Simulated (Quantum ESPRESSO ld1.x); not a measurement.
The thorium ion Th2+, 88 electrons, occupied as [Hg] 5f1 6p5 6d2 (not the ground configuration). Calculated with ld1.x of Quantum ESPRESSO 7.5: Dirac Kohn-Sham, revPBE, spin-unpolarised, spherical densities, point nucleus; open shells fill j = l - 1/2 first.

Radial electron density D(r) = 4 pi r^2 rho(r):

r (bohr)   D(r) (e/bohr)
0.0005576          9.304
0.0007618          14.35
0.001049           22.05
0.001433           32.91
0.001958           47.87
0.002696           67.82
0.003684           90.79
0.005073           114.6
0.006931           132.3
0.009468           138.0
0.01304            130.4
0.01781            121.3
0.02434            130.2
0.03351            159.6
0.04578            172.7
0.06255            149.7
0.08614            143.0
0.1177             167.0
0.1621             134.2
0.2214             101.4
0.3025             119.1
0.4165             80.10
0.569              41.38
0.7774             32.77
1.071              17.75
1.463              9.465
1.998              5.466
2.752              2.003
3.759             0.4857
5.177            0.06987
7.072           0.004182

D(r) has 4 maxima, at r = 0.00917, 0.0436, 0.121, 0.302 bohr, and minima at 0.0187, 0.0770, 0.216 bohr, inside which lie 2.07, 10.97, 30.16 electrons.

The run behind this took 0.97 s of wall time on one thread of Intel Xeon at 2.6 GHz. The host was shared with other jobs.
